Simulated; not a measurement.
Pulling on the C1–Al2 bond in CH5Al (SMILES [CH3][AlH2]) (multiplicity 1 held, fragments rigid). Energies count from the point at 1.955 Å.
Geometry at that point (charge 0, multiplicity 1):
```xyz
7

C     -1.23513    -0.09453    -0.00079
Al     0.71445     0.04940    -0.00254
H     -1.68014     0.54438    -0.76955
H     -1.59248    -1.11401    -0.15613
H     -1.63919     0.25554     0.95568
H      1.39873     1.47810     0.02981
H      1.63600    -1.23903    -0.02206
```

R- and RO- levels are restricted; in cc, def2 and unpolarised 6-31G sets they are followed outwards from rest. Active spaces are followed from a long bond inwards. Curves can end on different states.

Cores are frozen in the correlated methods.

Programs: an electronic-structure code.

R-PBE/cc-pV(T+d)Z gives 474.4 kJ/mol for the energy at R = 6.256 Å.

**Question.** Predict the shift from PBE, with its sign, for: R-r2SCAN/cc-pV(T+d)Z, R-wB97X-V/cc-pV(T+d)Z, R-MP2/cc-pV(T+d)Z, R-CCSD(T)/cc-pV(T+d)Z, SC-NEVPT2 on CASSCF(2,2)/cc-pV(T+d)Z, FIC-MRCISD+Q on CASSCF(2,2)/cc-pV(T+d)Z.

**Answer.** R-r2SCAN/cc-pV(T+d)Z 40.0; R-wB97X-V/cc-pV(T+d)Z 195.4; R-MP2/cc-pV(T+d)Z -43.5; R-CCSD(T)/cc-pV(T+d)Z -122.7; SC-NEVPT2 on CASSCF(2,2)/cc-pV(T+d)Z -83.9; FIC-MRCISD+Q on CASSCF(2,2)/cc-pV(T+d)Z -87.4 kJ/mol. 2 of 6 lie above PBE; the widest gap is to R-wB97X-V/cc-pV(T+d)Z. With the bond pulled this far, CCSD(T) on a closed-shell reference breaks down: its value, below both multireference ones, is a failure of the method and not the bond's true energy.

Doubts at one or more of the structures used: a restricted determinant that unrestricted orbitals would lower (R-PBE/cc-pV(T+d)Z, R-r2SCAN/cc-pV(T+d)Z, R-wB97X-V/cc-pV(T+d)Z, R-MP2/cc-pV(T+d)Z, R-CCSD(T)/cc-pV(T+d)Z); other coupled-cluster roots lie near (R-CCSD(T)/cc-pV(T+d)Z).
